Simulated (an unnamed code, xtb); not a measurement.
One start relaxed at several levels (xtb for GFN2-xTB, else the unnamed code in def2-TZVP; the unnamed code runs restricted): C2H10OSi2 (intended: SMILES OCC([SiH3])[SiH3]), force-field geometry of the drawing.

```xyz
15

O      1.3970     1.8703    -0.2951
C      0.6504     1.0563     0.5675
C      0.3808    -0.2986    -0.0929
Si    -0.6990    -0.1152    -1.6178
Si    -0.4752    -1.4564     1.1080
H      1.5241     2.7321     0.1805
H     -0.3120     1.5566     0.8220
H      1.2273     0.9001     1.5069
H      1.3441    -0.7623    -0.3939
H     -1.9873     0.4846    -1.2393
H     -0.9308    -1.4377    -2.2178
H     -0.0256     0.7499    -2.5976
H      0.3731    -1.6456     2.2939
H     -1.7640    -0.8775     1.5158
H     -0.7031    -2.7566     0.4602
```
Charge 0, spin multiplicity 1.

Bonds are judged by distance (1.2 times the sum of covalent radii, 1.32 for bridging hydrogen, 1.5 where pieces are held stiffly; atoms across a flat four-ring of two O, N, S or halogen bridges, and doubly bridged s-block atoms, are not joined).

```
level     first stationary point  lowering from it (kcal/mol)  final structure  point group  C–C bonds (Å)  C–O bonds (Å)  C–Si bonds (Å)  lowest mode (cm⁻¹)  rough cost (core-s, shared machine)
--------  ----------------------  ---------------------------  ---------------  -----------  -------------  -------------  --------------  ------------------  -----------------------------------
GFN2-xTB                 minimum                          0.0       same bonds           C1          1.517          1.413  1.896 to 1.913                  89                                    -
PBE                      minimum                          0.0       same bonds           C1          1.526          1.436  1.891 to 1.903                  96                                 1000
PBE0                     minimum                          0.0       same bonds           C1            [?]            [?]             [?]                 100                                 2000
```

Question: Estimate the withheld PBE0 entries.

Answer: 
- PBE0, C–C bonds (Å): 1.518
- PBE0, C–O bonds (Å): 1.417
- PBE0, C–Si bonds (Å): 1.879 to 1.889

GFN2-xTB: Another start of this set ends 0.89 kcal/mol lower at this level (same bonds; that end against this one: another conformation, C–C–O–H torsions 62° against 173°; C1).
PBE: Another start of this set ends 0.16 kcal/mol lower at this level (same bonds; that end against this one: another conformation, C–C–O–H torsions 62° against 172°; C1).
